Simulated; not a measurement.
Reactions of AlFH4SSi (`F[SiH]([AlH2])S`).

Gas-phase electronic energies from the program, PBE0-D4/def2-TZVP geometries. CCSD(T)/CBS adds triple-zeta CCSD(T) − MP2 to the extrapolated MP2 energy (def2 sets, frozen cores). This one scheme is used for every species. Functionals use def2-TZVPP. For Ge outer-core shells are correlated without core-valence functions, which leaves a few kJ/mol of doubt a bond. Scalar relativity is left out up to krypton. Each species was taken in one conformer, which may not be the lowest. Close contacts that the SMILES don't draw, and that count in the energies: S···Al 2.53 Å in `F[SiH]([AlH2])S`; S···Al 2.49 Å in `O[SiH]([AlH2])S`.

| reaction | PBE0-D4 (eV) |
| --- | --- |
| `F[SiH]([AlH2])S` + CH₄ → `C[SiH](F)S` + `[AlH3]` | 0.11 |
| `F[SiH]([AlH2])S` + H–F → `F[SiH](F)S` + `[AlH3]` | -1.30 |
| `F[SiH]([AlH2])S` + H₂O → `O[SiH]([AlH2])S` + H–F | 0.33 |
| `F[SiH]([AlH2])S` + H₂O → `O[SiH](F)[AlH2]` + H₂S | -0.18 |
| `F[SiH]([AlH2])S` + `N[SiH2][S][GeH3]` → `F[SiH]([AlH2])[GeH3]` + `N[SiH2]SS` | 1.48 |
| `F[SiH]([AlH2])S` + `CC(=O)O[SiH3]` → `C[SiH](F)S` + `O=[C]([AlH2])O[SiH3]` | 0.02 |
| `F[SiH]([AlH2])S` → `F[SiH2][S][AlH2]` | -1.20 |
| `F[SiH]([AlH2])S` → `[AlH2][SH]` + `F[SiH]` | 1.76 |
| `F[SiH]([AlH2])S` + NH₃ → `N[SiH](F)S` + `[AlH3]` | -0.57 |
| `F[SiH]([AlH2])S` + H–F → `F[SiH](F)[AlH2]` + H₂S | -0.56 |

(1) Give the CCSD(T)/CBS values in the same order. (Estimate.)

Largest T1 diagnostic: 0.016, for `O=[C]([AlH2])O[SiH3]`.

## Answers

(1) The calculation gave: -0.05, -1.53, 0.35, -0.33, 1.49, -0.20, -1.38, 1.48, -0.76, -0.73 eV.

Wall times of runs on species here (2 to 11 atoms): PBE0-D4/def2-TZVPP single point (21 runs), 0.15 to 11 s each; PBE0-D4/def2-TZVP relaxation (21 runs), 0.6 s to 4.6 min each; CCSD(T)/def2-TZVPP single point (21 runs), 0.25 s to 4.8 min each; PBE0-D4/def2-TZVP vibrational analysis (20 runs), 0.8 s to 6.4 min each. They ran on 2 to 4 threads of various AMD EPYC, Arm Neoverse and Intel Xeon processors (where recorded). Some hosts were shared with other jobs. The program was a development build.
